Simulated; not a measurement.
Candidate structures and what became of them. CH4BO (charge +1). Multiplicity 1 throughout.

Method: PBE-D3(BJ)/def2-TZVP, restricted.

```json
[
 {"": "A", "start": "B[CH+]O", "first stationary point": "minimum", "final structure": "same bonds", "point group": "Cs", "ΔE (kcal/mol)": "70.7"},
 {"": "B", "start": "BO[CH2+]", "first stationary point": "minimum", "final structure": "same bonds", "point group": "Cs", "ΔE (kcal/mol)": "55.4"},
 {"": "C", "start": "[BH+]OC", "first stationary point": "minimum", "final structure": "same bonds", "point group": "C3v", "ΔE (kcal/mol)": "28.2"},
 {"": "D", "start": "[H]/[O+]=B/C", "first stationary point": "minimum", "final structure": "same bonds", "point group": "Cs", "ΔE (kcal/mol)": "0.0"},
 {"": "E", "start": "[CH2+]BO", "first stationary point": "minimum", "final structure": "[H]/[O+]=B/C", "point group": "Cs", "ΔE (kcal/mol)": "0.0"},
 {"": "F", "start": "C=B[OH2+]", "first stationary point": "minimum", "final structure": "same bonds", "point group": "C2v", "ΔE (kcal/mol)": "71.5"},
 {"": "G", "start": "[BH+]CO", "first stationary point": "minimum", "final structure": "B1C[OH+]1", "point group": "C1", "ΔE (kcal/mol)": "60.5"},
 {"": "H", "start": "B1C[OH+]1", "first stationary point": "minimum", "final structure": "same bonds", "point group": "C1", "ΔE (kcal/mol)": "60.5"}
]
```

ΔE is the electronic energy of the final structure above the lowest one found. Bonds are judged by distance (1.2 times the sum of covalent radii, 1.32 for bridging hydrogen, 1.5 where pieces are held stiffly; atoms across a flat four-ring of two O, N, S or halogen bridges, and doubly bridged s-block atoms, are not joined). These are local relaxations, not a global search. Each isomer stands in the conformation that its start led to.
